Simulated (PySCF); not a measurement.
Compound: CoF(CO)4, C4CoFO4 (singlet state).
Geometry (PBE0-D3(BJ)/def2-SVP, Å), atoms numbered from 1 in this order:
```xyz
10
C4CoFO4 angstrom
Co     0.0152   -0.0062    0.0723
F      0.0038   -0.0032    1.9189
C      0.0325   -0.0096   -1.7040
O      0.0435   -0.0116   -2.8402
C      1.8345   -0.0152    0.3000
O      2.9248   -0.0218    0.6111
C     -0.8995    1.5712    0.2678
O     -1.4552    2.5192    0.5472
C     -0.9103   -1.5760    0.2740
O     -1.4647   -2.5236    0.5574
```

Computed with TDDFT B3LYP/def2-SVPD, vertical, gas phase, core orbitals frozen in the response (PySCF 2.14.0, density-fitted response routines).

Each state is given a Gaussian of 0.5 eV full width at half maximum, with ε(max) = 2.175×10⁸ f / Δν̃ (Δν̃ the width in cm⁻¹). The cross-section is σ = 3.8235×10⁻²¹ ε cm², given in Mb (10⁻¹⁸ cm²). The width is an assumption, not a result. The curve ends short of the highest state used, and states not computed would add to its high-energy end.

| λ (nm) | σ (Mb) |
| --- | --- |
| 272.8 | 10.28 |
| 281.5 | 7.37 |
| 290.2 | 5.69 |
| 298.8 | 3.84 |
| 307.5 | 2.10 |
| 316.2 | 0.94 |
| 324.8 | 0.35 |
| 333.5 | 0.12 |
| 342.2 | 0.04 |
| 350.8 | 0.02 |
| 359.5 | 0.02 |
| 368.1 | 0.02 |
| 376.8 | 0.02 |
| 385.5 | 0.03 |
| 394.1 | 0.06 |
| 402.8 | 0.10 |
| 411.5 | 0.17 |
| 420.1 | 0.25 |
| 428.8 | 0.34 |
| 437.5 | 0.42 |
| 446.1 | 0.49 |
| 454.8 | 0.53 |
| 463.4 | 0.53 |
| 472.1 | 0.51 |
| 480.8 | 0.47 |
| 489.4 | 0.41 |
| 498.1 | 0.35 |
| 506.8 | 0.28 |
| 515.4 | 0.23 |
| 524.1 | 0.17 |
| 532.8 | 0.13 |
| 541.4 | 0.10 |
| 550.1 | 0.07 |
| 558.7 | 0.05 |
| 567.4 | 0.03 |
| 576.1 | 0.02 |
| 584.7 | 0.02 |
| 593.4 | 0.01 |
| 602.1 | 0.01 |
| 610.7 | 0.00 |
| 619.4 | 0.00 |
| 628.1 | 0.00 |
| 636.7 | 0.00 |
| 645.4 | 0.00 |

(1) Where are the band maxima, and which computed states make them?

(2) Coming from long wavelengths, where does ε first pass 100 L mol⁻¹ cm⁻¹?

(3) On this curve, what absorbance would a 10⁻⁴ mol/L sample give at 308 nm over a 1 cm path?

(4) Does any computed singlet lie in the visible range?

## Answers

(1) 462 nm (2.69 eV), ε about 140, made up of S1 (50%) and S2 (50%) (ε in L mol⁻¹ cm⁻¹; maxima over ε = 5, shares over 10%). At its high-energy end, 4.54 eV, the curve is still rising (ε about 2700, from S8, S12 and S13). The states used: S1 2.67 eV (f 0.0013); S2 2.70 eV (f 0.0013); S3 3.38 eV (f 0.0000); S4 3.38 eV (f 0.0000); S5 4.13 eV (f 0.0000); S6 4.27 eV (f 0.0070); S7 4.27 eV (f 0.0069); S8 4.44 eV (f 0.016); S9 4.55 eV (f 0.0004); S10 4.57 eV (f 0.0000); S11 4.59 eV (f 0.0006); S12 4.88 eV (f 0.049); S13 4.88 eV (f 0.050); S14 5.14 eV (f 0.021).

(2) At about 493 nm (2.51 eV), 0.16 eV below S1.

(3) 308 nm is 4.025 eV, where ε is about 530 L mol⁻¹ cm⁻¹, so A = ε c l ≈ 0.053 (Beer–Lambert, with the gas-phase spectrum and the assumed width).

(4) 2 computed singlets (S1 to S2) lie in the visible range (380 to 750 nm), the largest f among them at 459 nm, f = 0.0013; light of that wavelength is blue, and its complementary colour is yellow; a Tamm–Dancoff triplet lies at 695 nm, without intensity as long as spin–orbit coupling is left out.

Time: 93 s of wall time (with the writing of density and orbital grids); peak memory 1.1 GiB. Hardware: one thread, Arm Neoverse V1 (aarch64), no GPU (shared host).
